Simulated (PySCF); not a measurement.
Homolysis of single bonds, series cyclopropyl-X. Gas-phase values, no solvent. One relaxed conformer stands for each flexible species; it need not be the lowest. Strings in code marks are SMILES.

The four lowest singlet excitations (Tamm–Dancoff). These are TPSSh-D3(BJ)/def2-TZVP (PySCF) values and carry that method's errors. Excitations are Tamm–Dancoff values on a coarser integration grid. The basis has no diffuse functions, so Rydberg states are missing or too high.

| state | energy (eV) | wavelength (nm) | oscillator strength |
|---|---|---|---|
| S1 | 7.03 | 176 | 0.002 |
| S2 | 7.48 | 166 | 0.055 |
| S3 | 7.88 | 157 | 0.001 |
| S4 | 7.95 | 156 | 0.044 |

Task: Identify which member gives these states.
A. `SC1CC1` (H–S–C–C torsion 143°)
B. `[C-]#[N+]C1CC1`
C. `[SeH]C1CC1` (H–Se–C–C torsion 141°)
D. `FC1CC1`

Result: B, `[C-]#[N+]C1CC1`
